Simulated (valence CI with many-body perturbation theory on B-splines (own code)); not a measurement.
**E1 transitions of Ac LVII**

Level of theory: valence CI with perturbative core correlation (CI+MBPT): five valence electrons over a frozen Dirac-Fock core [Ar] 3d10, a basis of 11 s, 11 p, 10 d, 8 f, 5 g, 2 h functions for each j, with the one-electron correlation potential Σ1, the two-electron term Σ2, the three-electron term Σ3, Breit, model QED; selected CI, second order for the rest, scaled by the run's own slope (own B-spline code, finite nucleus).

No measured spectrum was set against this ion. As an estimate, large intervals hold to a few tenths of a per cent, small ones and those within an open d or f shell to about a per cent. Among the levels kept, up to 2100 cm⁻¹ of a level comes from second order outside the variational space, and about a tenth of that is noise between levels of different J, which matters for small intervals.

Lines 51 to 100 of 585 in falling wavelength, among levels below 970.30 eV, chosen from the strongest by gf and those to the six lowest levels. Wavelengths and rates use the calculated energies. Electric multipoles are in the length gauge, E1 and E2 with the static RPA response of the core. Weak lines are less certain than strong ones. Lines between different terms over intervals too small for the method are left out, as are lines whose strength nearly cancels. Where a level lies close to another of its J and parity, the split of strength between their lines is uncertain. The highest levels of a list are the least certain.

Levels are named by their leading jj configuration (3d3/2^4 stands for four electrons in 3d with j = 3/2), which in mixed levels can hold well under half, so a name can repeat and another be missing. Letters in brackets count levels of one name in rising energy.

```
λ vac (Å)                               Upper                               Lower   A (s⁻¹)  S (a.u.) with core polarisation  S without
    87.41          (4s 4p1/2^2 4d3/2^2) J=5/2          (4s^2 4p1/2 4d3/2^2) J=5/2  3.05e+10                         6.04e-02   6.36e-02
    87.16  (4s 4p1/2 4p3/2^2 4d5/2) J=5/2 [e]          (4s^2 4p3/2^2 4d5/2) J=3/2  1.51e+10                         2.96e-02   3.12e-02
    87.06  (4s 4p1/2^2 4p3/2 4f5/2) J=7/2 [b]  (4s^2 4p1/2 4p3/2 4f7/2) J=7/2 [b]  1.10e+10                         2.86e-02   3.01e-02
    87.03  (4s 4p1/2 4p3/2^2 4d5/2) J=3/2 [a]          (4s^2 4p3/2^2 4d5/2) J=1/2  2.27e+10                         2.95e-02   3.12e-02
    86.66  (4s 4p1/2^2 4p3/2 4d5/2) J=3/2 [b]      (4s^2 4p1/2 4p3/2 4d5/2) J=1/2  2.52e+10                         3.23e-02   3.41e-02
    86.55  (4s 4p1/2^2 4p3/2 4f7/2) J=7/2 [a]  (4s^2 4p1/2 4p3/2 4f7/2) J=7/2 [a]  1.14e+10                         2.92e-02   3.08e-02
    86.38  (4s 4p1/2^2 4p3/2 4f5/2) J=5/2 [b]  (4s^2 4p1/2 4p3/2 4f5/2) J=5/2 [c]  1.66e+10                         3.16e-02   3.33e-02
    86.35  (4s 4p1/2 4p3/2^2 4d5/2) J=7/2 [d]      (4s^2 4p3/2^2 4d5/2) J=5/2 [a]  2.08e+10                         5.29e-02   5.58e-02
    86.15          (4s 4p1/2^2 4p3/2^2) J=1/2          (4s^2 4p1/2 4p3/2^2) J=1/2  5.51e+10                         3.48e-02   3.67e-02
    85.70  (4s 4p1/2 4p3/2^2 4d3/2) J=7/2 [c]          (4s^2 4p3/2^2 4d3/2) J=7/2  3.13e+10                         7.78e-02   8.21e-02
    85.60          (4s 4p1/2^2 4d5/2^2) J=3/2          (4s^2 4p1/2 4d5/2^2) J=5/2  5.07e+10                         6.28e-02   6.62e-02
    85.50  (4s 4p1/2^2 4p3/2 4d5/2) J=3/2 [b]  (4s^2 4p1/2 4p3/2 4d5/2) J=3/2 [b]  3.31e+10                         4.09e-02   4.31e-02
    85.48  (4s 4p1/2^2 4p3/2 4f7/2) J=7/2 [a]      (4s^2 4p1/2 4p3/2 4f5/2) J=9/2  1.42e+10                         3.50e-02   3.68e-02
    85.00  (4s 4p1/2^2 4p3/2 4d5/2) J=3/2 [a]  (4s^2 4p1/2 4p3/2 4d5/2) J=5/2 [a]  4.06e+10                         4.93e-02   5.20e-02
    84.92  (4s 4p1/2 4p3/2^2 4d5/2) J=5/2 [d]      (4s^2 4p3/2^2 4d5/2) J=5/2 [a]  2.37e+10                         4.31e-02   4.54e-02
    84.54  (4s 4p1/2^2 4d3/2 4d5/2) J=7/2 [b]      (4s^2 4p1/2 4d3/2 4d5/2) J=9/2  4.41e+10                         1.05e-01   1.11e-01
    84.22  (4s 4p1/2^2 4p3/2 4f7/2) J=5/2 [b]      (4s^2 4p1/2 4p3/2 4f7/2) J=3/2  3.45e+10                         6.11e-02   6.43e-02
    84.09          (4s 4p1/2^2 4d5/2^2) J=7/2          (4s^2 4p1/2 4d5/2^2) J=7/2  1.80e+10                         4.22e-02   4.45e-02
    84.07          (4s 4p1/2^2 4d5/2^2) J=7/2          (4s^2 4p1/2 4d5/2^2) J=9/2  5.22e+10                         1.22e-01   1.29e-01
    83.90  (4s 4p1/2 4p3/2^2 4d5/2) J=3/2 [d]          (4s^2 4p3/2^2 4d5/2) J=3/2  3.13e+10                         3.65e-02   3.85e-02
    83.84  (4s 4p1/2^2 4p3/2 4f7/2) J=5/2 [b]  (4s^2 4p1/2 4p3/2 4f7/2) J=5/2 [b]  3.07e+10                         5.36e-02   5.64e-02
    83.77  (4s 4p1/2^2 4p3/2 4d5/2) J=7/2 [a]      (4s^2 4p1/2 4p3/2 4d5/2) J=9/2  1.74e+10                         4.03e-02   4.25e-02
    82.80  (4s 4p1/2 4p3/2^2 4d5/2) J=3/2 [c]      (4s^2 4p3/2^2 4d5/2) J=5/2 [a]  3.36e+10                         3.77e-02   3.97e-02
    82.79  (4s 4p1/2 4p3/2^2 4d5/2) J=5/2 [f]      (4s^2 4p3/2^2 4d5/2) J=5/2 [b]  1.98e+10                         3.33e-02   3.51e-02
    82.51  (4s 4p1/2^2 4p3/2 4f7/2) J=7/2 [b]  (4s^2 4p1/2 4p3/2 4f7/2) J=9/2 [b]  3.78e+10                         8.38e-02   8.83e-02
    82.38  (4s 4p1/2^2 4p3/2 4f7/2) J=7/2 [b]  (4s^2 4p1/2 4p3/2 4f5/2) J=7/2 [b]  1.43e+10                         3.15e-02   3.32e-02
    81.85  (4s 4p1/2^2 4p3/2 4d5/2) J=5/2 [b]  (4s^2 4p1/2 4p3/2 4d5/2) J=7/2 [b]  5.66e+10                         9.18e-02   9.68e-02
    81.69  (4s 4p1/2 4p3/2^2 4d5/2) J=7/2 [b]          (4s^2 4p3/2^2 4d5/2) J=7/2  2.41e+10                         5.20e-02   5.48e-02
    81.59  (4s 4p1/2^2 4p3/2 4f7/2) J=9/2 [b]     (4s^2 4p1/2 4p3/2 4f7/2) J=11/2  5.48e+10                         1.47e-01   1.55e-01
    81.53  (4s 4p1/2 4p3/2^2 4d5/2) J=3/2 [e]      (4s^2 4p3/2^2 4d5/2) J=5/2 [b]  4.27e+10                         4.57e-02   4.82e-02
    81.10  (4s 4p1/2^2 4p3/2 4d5/2) J=5/2 [b]  (4s^2 4p1/2 4p3/2 4d5/2) J=5/2 [b]  1.99e+10                         3.14e-02   3.31e-02
    81.08  (4s 4p1/2 4p3/2^2 4d5/2) J=5/2 [b]          (4s^2 4p3/2^2 4d5/2) J=7/2  2.51e+10                         3.97e-02   4.19e-02
    81.01  (4s 4p1/2^2 4d3/2 4d5/2) J=5/2 [b]  (4s^2 4p1/2 4d3/2 4d5/2) J=7/2 [a]  2.90e+10                         4.56e-02   4.81e-02
    80.72  (4s 4p1/2^2 4p3/2 4f7/2) J=7/2 [b]  (4s^2 4p1/2 4p3/2 4f7/2) J=5/2 [a]  1.56e+10                         3.23e-02   3.40e-02
    80.61  (4s 4p1/2^2 4p3/2 4f5/2) J=7/2 [b]      (4s^2 4p1/2 4p3/2 4f5/2) J=9/2  3.99e+10                         8.26e-02   8.70e-02
    80.11            (4s 4p1/2 4p3/2^3) J=1/2                (4s^2 4p3/2^3) J=3/2  5.24e+10                         2.66e-02   2.80e-02
    80.04          (4s 4p1/2^2 4p3/2^2) J=3/2          (4s^2 4p1/2 4p3/2^2) J=5/2  6.58e+10                         6.66e-02   7.02e-02
    79.99  (4s 4p1/2^2 4p3/2 4f5/2) J=5/2 [b]  (4s^2 4p1/2 4p3/2 4f5/2) J=7/2 [a]  2.70e+10                         4.09e-02   4.31e-02
    79.87             (4p1/2^2 4p3/2^3) J=3/2            (4s 4p1/2 4p3/2^3) J=5/2  7.45e+10                         7.49e-02   7.91e-02
    79.42        (4s 4p1/2 4p3/2^3) J=3/2 [b]                (4s^2 4p3/2^3) J=3/2  3.72e+10                         3.68e-02   3.88e-02
    78.99  (4s 4p1/2^2 4p3/2 4d5/2) J=7/2 [b]      (4s^2 4p1/2 4p3/2 4d5/2) J=9/2  4.47e+10                         8.69e-02   9.16e-02
    78.95  (4s 4p1/2^2 4p3/2 4d3/2) J=3/2 [b]  (4s^2 4p1/2 4p3/2 4d3/2) J=5/2 [a]  3.45e+10                         3.35e-02   3.53e-02
    78.81  (4s 4p1/2^2 4p3/2 4f7/2) J=9/2 [b]  (4s^2 4p1/2 4p3/2 4f7/2) J=9/2 [a]  1.91e+10                         4.61e-02   4.86e-02
    78.76  (4s 4p1/2 4p3/2^2 4d5/2) J=7/2 [c]          (4s^2 4p3/2^2 4d5/2) J=9/2  4.32e+10                         8.33e-02   8.78e-02
    78.52  (4s 4p1/2^2 4p3/2 4d3/2) J=5/2 [b]      (4s^2 4p1/2 4p3/2 4d3/2) J=7/2  6.33e+10                         9.07e-02   9.56e-02
    77.75  (4s 4p1/2 4p3/2^2 4d5/2) J=9/2 [c]          (4s^2 4p3/2^2 4d5/2) J=9/2  3.84e+10                         8.90e-02   9.39e-02
    77.54          (4s 4p1/2^2 4p3/2^2) J=1/2          (4s^2 4p1/2 4p3/2^2) J=3/2  2.43e+08                         1.12e-04   1.17e-04
    76.66  (4s 4p1/2 4p3/2^2 4d3/2) J=5/2 [e]          (4s^2 4p3/2^2 4d3/2) J=7/2  5.18e+10                         6.91e-02   7.28e-02
    76.60          (4s 4p1/2^2 4p3/2^2) J=3/2          (4s^2 4p1/2 4p3/2^2) J=3/2  2.17e+10                         1.93e-02   2.03e-02
    75.16  (4s 4p1/2^2 4p3/2 4d5/2) J=7/2 [b]  (4s^2 4p1/2 4p3/2 4d5/2) J=7/2 [a]  2.03e+10                         3.41e-02   3.59e-02
```

The calculation behind this needed 9.5 min on one thread of Arm Neoverse N1. The host was shared with other jobs.
